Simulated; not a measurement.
Question: The table gives one normalised radial function P(r) = r R(r) of Np77+ in [Ne] 3s2 3p4 (r in bohr). All-electron calculation, scalar-relativistic Kohn-Sham, PBE, spin-polarised, spherical densities, finite nucleus; open shells are filled with parallel spins first (spin-orbit coupling, left out, can overturn this in heavy ions); Fermi nuclear charge, rms radius 5.7436 fm. Program: a radial shooting solver on a logarithmic mesh with Libxc functionals.

r           P
0.001267   0.7226
0.001406   0.7674
0.001572   0.8168
0.001745   0.8635
0.001936   0.9106
0.002165   0.9611
0.002403   1.0071
0.002666   1.0514
0.002982   1.0960
0.003309   1.1335
0.003701   1.1678
0.004107   1.1925
0.004557   1.2084
0.005097   1.2134
0.005656   1.2044
0.006275   1.1797
0.007019   1.1328
0.007788   1.0676
0.008642   0.9789
0.009666   0.8547
0.01073    0.7108
0.012      0.5237
0.01331    0.3202
0.01477    0.0894
0.01652   -0.1858
0.01833   -0.4604
0.02034   -0.7449
0.02275   -1.0498
0.02525   -1.3165
0.02824   -1.5662
0.03133   -1.7427
0.03477   -1.8451
0.03889   -1.8496
0.04315   -1.7371
0.04788   -1.5002
0.05355   -1.1021
0.05942   -0.6078
0.06593   -0.0152
0.07375    0.6928
0.08183    1.3645
0.09153    2.0375
0.1016     2.5544
0.1127     2.9150
0.126      3.0887
0.1399     3.0392
0.1552     2.8040
0.1736     2.3920
0.1926     1.9257
0.2137     1.4451
0.239      0.9752
0.2652     0.6220
0.2967     0.3468
0.3292     0.1822
0.3653     0.0859
0.4086     0.0335
0.4533     0.0122

Which n and l does it have? It may be an empty orbital.

Answer: n = 3, l = 0: the number of nodes gives n - l - 1 = 2, the rise at small r (about r^(l+1), flatter next to the nucleus through relativity) gives l, and the extent must fit the shell. The curve is that of 3s up; the table hardly tells the two spins apart. 3s up: eigenvalue -11632.7 eV, 2 radial nodes at r = 0.0153, 0.0661 bohr, <r> = 0.137 bohr, 90 % of the charge inside 0.200 bohr.

Cost: the calculation behind this took 0.11 s of wall time on one thread (processor not recorded).
